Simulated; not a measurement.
Isolated molecules relaxed with PBE0-D4/def2-TZVP; ΔE leaves out vibrations. CCSD(T)/CBS adds triple-zeta CCSD(T) − MP2 to the extrapolated MP2 energy (def2 sets, frozen cores). This one scheme is used for every species. Double bonds are as drawn, so ΔE can hold a change between cis and trans. DFT in def2-TZVPP. B3LYP here is the variant with VWN-RPA as its local correlation; programs differ in this. Elements past krypton have def2 core potentials. For Sn outer-core shells are correlated without core-valence functions, which leaves a few kJ/mol of doubt a bond. Each species was taken in one conformer, which may not be the lowest.

Reaction (formal exchange of groups at a C–N bond): `N/C=[CH]/[SnH3]` + `[AlH3]` → `[AlH2]/[CH]=[CH]/[SnH3]` + NH₃

```json
{"level": "PBE0-D4", "ΔE (kJ/mol)": "-33.1", "difference from CCSD(T)/CBS": "13.5"}
{"level": "ωB97X-V", "ΔE (kJ/mol)": "-33.2", "difference from CCSD(T)/CBS": "13.4"}
{"level": "ωB97M-V", "ΔE (kJ/mol)": "-38.7", "difference from CCSD(T)/CBS": "7.9"}
{"level": "PBE0", "ΔE (kJ/mol)": "-31.9", "difference from CCSD(T)/CBS": "14.7"}
{"level": "B3LYP", "ΔE (kJ/mol)": "-34.9", "difference from CCSD(T)/CBS": "11.7"}
{"level": "MP2/def2-TZVPP", "ΔE (kJ/mol)": "-45.0", "difference from CCSD(T)/CBS": "1.6"}
{"level": "SCS-MP2/def2-TZVPP", "ΔE (kJ/mol)": "-43.3", "difference from CCSD(T)/CBS": "3.3"}
{"level": "CCSD/def2-TZVPP", "ΔE (kJ/mol)": "-44.0", "difference from CCSD(T)/CBS": "2.6"}
{"level": "SCS-MP2/def2-QZVPP", "ΔE (kJ/mol)": "-44.2", "difference from CCSD(T)/CBS": "2.4"}
{"level": "MP2/CBS(def2)", "ΔE (kJ/mol)": "-46.5", "difference from CCSD(T)/CBS": "0.1"}
{"level": "CCSD(T)/CBS", "ΔE (kJ/mol)": "-46.6", "difference from CCSD(T)/CBS": "0"}
```

Largest T1 diagnostic among the species: 0.013.

In def2-TZVPP, CCSD(T) changes the Hartree–Fock value by −12.2 kJ/mol (the triples alone add −1.1 kJ/mol) and MP2 changes it by −12.0 kJ/mol.

CCSD(T)/CBS has its own doubt, a few kJ/mol and more with outer-core shells, so smaller differences from it don't rank the levels.

Wall-clock times of runs on species here (4 to 11 atoms): B97M-V/def2-TZVPP single point (2 runs), 1 to 1.2 s each on 2 threads; wB97X-V/def2-TZVPP single point (4 runs), 1.3 to 9.5 s each on 2 to 4 threads; wB97M-V/def2-TZVPP single point (4 runs), 1.4 to 14 s each on 2 to 4 threads; CCSD(T)/def2-QZVPP single point (2 runs), 4.9 to 10 s each on 2 threads; PBE0-D4/def2-TZVP relaxation (4 runs), 1.1 to 37 s each on 2 to 4 threads; CCSD(T)/def2-TZVPP single point (4 runs), 0.85 s to 3.4 min each on 2 to 4 threads. They ran on various AMD EPYC and Arm Neoverse processors (where recorded). Some hosts were shared, so the times are rough. The program was a development build.
